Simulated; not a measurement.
Reaction (redistribution): `C[Si](C)(C)[Ga]([Cl])[Cl]` + BH₃ → `[Cl][GaH][Cl]` + `B[Si](C)(C)C`

Gas-phase electronic energies from the program, PBE0-D4/def2-TZVP geometries. CCSD(T)/CBS is the MP2 limit (def2-TZVPP, def2-QZVPP) plus CCSD(T) − MP2 in def2-TZVPP, frozen cores. This one scheme is used for every species. For Ga outer-core shells are correlated without core-valence functions, which leaves a few kJ/mol of doubt a bond. Scalar relativity is left out up to krypton. One conformer a species, not always the lowest.

`C[Si](C)(C)[Ga]([Cl])[Cl]`:

Z-matrix (Å, degrees):
```
C
Si 1 1.874
H 1 1.095 2 109.8
H 1 1.092 2 111.7 3 119.6
H 1 1.092 2 111.3 3 -119.5
C 2 1.871 1 111.4 3 -64.0
C 2 1.874 1 110.5 3 60.1
Ga 2 2.412 1 107.5 3 177.1
H 6 1.094 2 110.1 1 62.0
H 6 1.092 2 111.4 1 -57.8
H 6 1.092 2 111.3 1 -178.2
H 7 1.092 2 111.7 1 179.8
H 7 1.095 2 109.7 1 -60.7
H 7 1.092 2 111.4 1 58.7
Cl 8 2.159 2 123.0 1 -55.2
Cl 8 2.156 2 125.3 1 125.1
```

BH₃:

Z-matrix (Å, degrees):
```
B
H 1 1.193
H 1 1.193 2 120.0
H 1 1.193 2 120.0 3 180.0
```

`[Cl][GaH][Cl]`:

```xyz
4

Cl   -1.394   -0.998    1.097
Ga    0.103    0.127    0.086
Cl    0.320   -0.315   -1.985
H     0.970    1.186    0.802
```

`B[Si](C)(C)C`:

Cartesian coordinates in Å:
```
B -1.589 0.389 1.340
Si -0.042 0.037 0.099
C -0.815 -0.724 -1.447
C 1.193 -1.180 0.825
C 0.856 1.617 -0.385
H -2.212 1.413 1.302
H -1.985 -0.438 2.113
H -0.032 -0.946 -2.179
H -1.529 -0.045 -1.918
H -1.335 -1.658 -1.220
H 1.665 -0.780 1.727
H 1.987 -1.406 0.107
H 0.704 -2.120 1.095
H 1.319 2.095 0.483
H 1.647 1.409 -1.111
H 0.167 2.337 -0.832
```

| species | CCSD(T)/CBS(def2) energy (Eh) |
| --- | --- |
| `C[Si](C)(C)[Ga]([Cl])[Cl]` | -3252.32421 |
| BH₃ | -26.55200 |
| `[Cl][GaH][Cl]` | -2844.19972 |
| `B[Si](C)(C)C` | -434.65287 |

Problem. Work out ΔE.

Solution. ΔE = (-2844.19972) + (-434.65287) − (-3252.32421) − (-26.55200) = 0.02362 Eh = +62.0 kJ/mol.

Largest T1 diagnostic among the species: 0.011.

The D4 term adds +9.6 kJ/mol with B3LYP and +6.0 kJ/mol with PBE0; it sums over pairs of atoms, weighted by their polarisabilities, and B3LYP, whose exchange is more repulsive, gets the larger term. In def2-TZVPP, CCSD(T) changes the Hartree–Fock value by +8.6 kJ/mol (the triples alone add +2.2 kJ/mol) and MP2 changes it by +15.4 kJ/mol.

B3LYP here is the variant with VWN-RPA as its local correlation; programs differ in this.

Wall-clock times of runs on species here (4 to 16 atoms): PBE0-D4/def2-TZVPP single point (4 runs), 0.45 to 4.7 s each on 2 to 4 threads, plus one NVIDIA H100 GPU for one of the runs; MP2/def2-QZVPP single point (3 runs), 9 to 47 s each on 2 to 4 threads, plus one NVIDIA H100 GPU for one of the runs; CCSD(T)/def2-TZVPP single point (4 runs), 0.85 s to 22 min each on 2 to 4 threads, plus one NVIDIA H100 GPU for one of the runs; PBE0-D4/def2-TZVP vibrational analysis (4 runs), 3.5 s to 4.7 min each on 2 to 4 threads, plus one NVIDIA H100 GPU for one of the runs. They ran on AMD EPYC 7R13 or Arm Neoverse V1 (where recorded). Some hosts and some GPUs were shared with other jobs. The program was a development build.
